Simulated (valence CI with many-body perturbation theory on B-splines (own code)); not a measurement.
Db LVI: magnetic and hyperfine properties of the levels

Calculated by valence CI with perturbative core correlation (CI+MBPT): four valence electrons over a frozen Dirac-Fock core [Kr] 4d10, radial functions for each j: 7 s, 7 p, 7 d, 7 f, 4 g, 2 h, with the one-electron correlation potential Σ1 (screened to all orders), the two-electron term Σ2, the three-electron term Σ3, Breit, model QED; selected single and double excitations, second order for the rest, scaled by the run's own slope (own B-spline code, finite nucleus).

The last digits are not significant, and no measured levels were compared; by estimate large intervals hold to a few tenths of a per cent, small ones and those within an open d or f shell to about a per cent. The list stops below the first excitations out of the core. The start configuration was taken from a lighter ion of the sequence.

A/g_I is the dipole constant over the nuclear g factor μ/I (μ in nuclear magnetons, uniformly magnetised nucleus), B/Q the quadrupole constant per barn. Both hold the static response of the core; the bare values leave it out. Large factors of s and p1/2 electrons are usually good to 5 to 10 %; those of open d and f shells near neutrality can be off by tens of per cent, and small factors of p3/2, d and f electrons come from cancelling terms and can be off by a factor of two or in sign, in half-filled shells by more. B is blank for J = 1/2, where it vanishes, and for nearly pure S terms. Energies count from the lowest level. Levels with J = 0 are left out.

Levels are named by their leading jj configuration (3d3/2^4 stands for four electrons in 3d with j = 3/2), which in mixed levels can hold well under half, so a name can repeat and another be missing. Letters in brackets count levels of one name in rising energy.

```tsv
Level	E (eV)	g	A/g_I (MHz)	A/g_I bare	B/Q (MHz/b)	B/Q bare
(4f5/2^4) J=4	0.000	0.784	22800	22200	-17800	-16200
(4f5/2^4) J=2	6.686	0.851	21900	21800	15000	13700
(4f5/2^3 4f7/2) J=5 [a]	26.251	0.944	17400	17500	-12400	-11400
(4f5/2^3 4f7/2) J=4 [a]	30.073	0.944	18300	18500	-16400	-14800
(4f5/2^3 4f7/2) J=1 [a]	31.751	0.270	42800	40200	3430	3070
(4f5/2^3 4f7/2) J=6 [a]	32.351	0.961	17200	17500	-204	-303
(4f5/2^3 4f7/2) J=7	33.280	0.977	17000	17300	12300	10900
(4f5/2^3 4f7/2) J=3 [a]	33.593	0.942	18400	18700	-15700	-14200
(4f5/2^3 4f7/2) J=8	33.898	0.989	16700	17100	25200	22300
(4f5/2^3 4f7/2) J=2 [a]	34.066	0.780	23700	23200	-7250	-6420
(4f5/2^3 4f7/2) J=3 [b]	34.974	1.067	13200	13900	18200	16400
(4f5/2^3 4f7/2) J=2 [b]	36.637	1.283	6570	8380	-7200	-6810
(4f5/2^3 4f7/2) J=5 [b]	39.200	1.041	14600	15200	3700	2940
(4f5/2^3 4f7/2) J=4 [b]	43.243	1.102	12400	13300	23600	21100
(4f5/2^3 4f7/2) J=1 [b]	46.363	1.491	-3520	-1240	6230	5560
(4f5/2^3 4f7/2) J=4 [c]	49.446	1.071	13600	14500	6290	5530
(4f5/2^3 4f7/2) J=6 [b]	49.795	1.040	14900	15600	25600	22800
(4f5/2^3 4f7/2) J=5 [c]	53.192	1.092	13500	14500	39700	35800
(4f5/2^3 4f7/2) J=3 [c]	53.410	1.128	11300	12300	3630	3100
(4f5/2^3 4f7/2) J=2 [c]	53.492	1.235	6830	8210	18100	16400
(4f5/2^2 4f7/2^2) J=6 [a]	56.193	1.015	14600	15000	-6570	-6020
(4f5/2^2 4f7/2^2) J=7 [a]	59.610	1.043	14200	14800	2450	2020
(4f5/2^2 4f7/2^2) J=8 [a]	61.086	1.055	14100	14800	12700	11100
(4f5/2^2 4f7/2^2) J=4 [a]	61.955	0.994	16400	16900	-16000	-14300
(4f5/2^2 4f7/2^2) J=5 [a]	62.279	1.074	12600	13300	-5810	-5460
(4f5/2^2 4f7/2^2) J=2 [a]	63.054	0.977	16600	16900	3030	2600
(4f5/2^2 4f7/2^2) J=3 [a]	63.518	0.958	17100	17300	-12200	-11000
(4f5/2^2 4f7/2^2) J=1 [a]	64.834	1.004	16200	16700	-2130	-1980
(4f5/2^2 4f7/2^2) J=2 [b]	65.205	1.316	3680	5340	1790	1600
(4f5/2^2 4f7/2^2) J=9	65.401	1.029	14800	15400	36400	32700
(4f5/2^2 4f7/2^2) J=8 [b]	66.046	1.008	15500	15900	19300	17500
(4f5/2^2 4f7/2^2) J=4 [b]	66.534	1.199	8040	9230	3980	3240
(4f5/2^2 4f7/2^2) J=5 [b]	67.723	1.031	15300	15900	-5140	-4630
(4f5/2^2 4f7/2^2) J=6 [b]	67.809	1.026	14900	15500	304	243
(4f5/2^2 4f7/2^2) J=2 [c]	67.952	0.722	26800	26200	1440	1520
(4f5/2^2 4f7/2^2) J=4 [c]	68.684	1.073	11900	12400	16400	14800
(4f5/2^2 4f7/2^2) J=3 [b]	69.160	1.143	9770	10700	10000	9050
(4f5/2^2 4f7/2^2) J=7 [b]	69.226	1.033	15100	15700	11500	10400
```

The calculation behind this took 2.3 min of wall time on one thread of Intel Xeon at 2.3 GHz. The host was shared with other jobs.
